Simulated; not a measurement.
Th I, configuration [Rn] 5f1 6d1 7s2 (not the ground configuration). All-electron calculation, scalar-relativistic Kohn-Sham, LDA (Slater exchange, Perdew-Wang correlation), spin-polarised, spherical densities, point nucleus; open shells are filled with parallel spins first (spin-orbit coupling, left out, can overturn this in heavy ions). Program: a radial shooting solver on a logarithmic mesh with Libxc functionals.

Unscreened Slater integrals over Kohn-Sham orbitals (eV). They are taken over the spin-up orbitals.

\begin{tabular}{lr}
integral & value \\ \hline
F0(5f,5f) & 14.307 \\
F2(5f,5f) & 6.7593 \\
F4(5f,5f) & 4.2980 \\
F6(5f,5f) & 3.1148 \\
F0(5f,6d) & 9.0379 \\
F2(5f,6d) & 3.2152 \\
F4(5f,6d) & 1.8016 \\
G1(5f,6d) & 2.5883 \\
G3(5f,6d) & 1.7320 \\
G5(5f,6d) & 1.2505 \\
F0(5f,7s) & 7.3169 \\
G3(5f,7s) & 0.74265 \\
F0(5f,6p) & 13.270 \\
F2(5f,6p) & 6.2639 \\
G2(5f,6p) & 4.8712 \\
G4(5f,6p) & 3.4512 \\
F0(6d,6d) & 7.3887 \\
F2(6d,6d) & 3.7780 \\
F4(6d,6d) & 2.4665 \\
F0(6d,7s) & 6.4505 \\
G2(6d,7s) & 2.6146 \\
F0(6d,6p) & 9.0011 \\
F2(6d,6p) & 3.9108 \\
G1(6d,6p) & 3.9887 \\
G3(6d,6p) & 2.4850 \\
F0(7s,7s) & 5.9200 \\
F0(7s,6p) & 7.2810 \\
G1(7s,6p) & 0.70669 \\
F0(6p,6p) & 12.797 \\
F2(6p,6p) & 6.9751 \\
\end{tabular}

Derived for the open shells (J is the average intra-shell exchange parameter used in DFT+U). 5f: F4/F2 = 0.636, F6/F2 = 0.461, J = (286 F2 + 195 F4 + 250 F6)/6435 = 0.5517 eV. 6d: Racah B = F2/49 - 5 F4/441 = 0.04914 eV, C = 35 F4/441 = 0.1958 eV, C/B = 3.98, F4/F2 = 0.653, J = (F2 + F4)/14 = 0.4460 eV.

Cost: the calculation behind this needed 0.34 s on one thread (processor not recorded).
